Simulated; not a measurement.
The numbers below are computed, except where a source is named.
No46+, configuration [Kr] 4d10 4f10.

Code: a radial shooting solver on a logarithmic mesh with Libxc functionals. Model: non-relativistic Kohn-Sham, LDA (Slater exchange, Perdew-Wang correlation), spin-unpolarised, spherical densities, point nucleus; relativity is left out, which matters for an element this heavy.

Energy parts (hartree):
part                       energy
total                 -31533.0643
kinetic                31527.5579
electron-nucleus      -70721.4357
Hartree                 8086.8814
exchange-correlation    -426.0680

Orbitals (lengths in bohr, moments of r in powers of bohr; r(90%) holds 90 % of the orbital's charge):
[
 {"orbital": "1s", "occ.": "2", "eigenvalue (hartree)": "-4640.936", "r(90%)": "0.0263"},
 {"orbital": "2s", "occ.": "2", "eigenvalue (hartree)": "-878.4177", "r(90%)": "0.0945"},
 {"orbital": "2p", "occ.": "6", "eigenvalue (hartree)": "-855.1640", "r(90%)": "0.0837"},
 {"orbital": "3s", "occ.": "2", "eigenvalue (hartree)": "-277.9515", "r(90%)": "0.221"},
 {"orbital": "3p", "occ.": "6", "eigenvalue (hartree)": "-266.3951", "r(90%)": "0.213"},
 {"orbital": "3d", "occ.": "10", "eigenvalue (hartree)": "-244.8196", "r(90%)": "0.190"},
 {"orbital": "4s", "occ.": "2", "eigenvalue (hartree)": "-117.9850", "r(90%)": "0.436"},
 {"orbital": "4p", "occ.": "6", "eigenvalue (hartree)": "-112.4465", "r(90%)": "0.436"},
 {"orbital": "4d", "occ.": "10", "eigenvalue (hartree)": "-102.1685", "r(90%)": "0.430"},
 {"orbital": "4f", "occ.": "10", "eigenvalue (hartree)": "-88.18753", "r(90%)": "0.405"}
]

The highest occupied level is 4f at -2399.7 eV. The electron density at the nucleus is 7.668e+05 e/bohr^3. For comparison, the ionisation energy in NIST's Atomic Spectra Database is 2290 eV (theoretical). In exact Kohn-Sham theory the highest level is minus the ionisation energy, but local and semilocal functionals leave it too shallow, through self-interaction and a potential that decays too fast; potentials with the right tail come closer.

Beside tabulated values, note that spin-unpolarised runs miss the spin-polarisation part of the exchange energy of open shells.

Time and hardware: the calculation behind this took 0.08 s of wall time on one thread (processor not recorded).
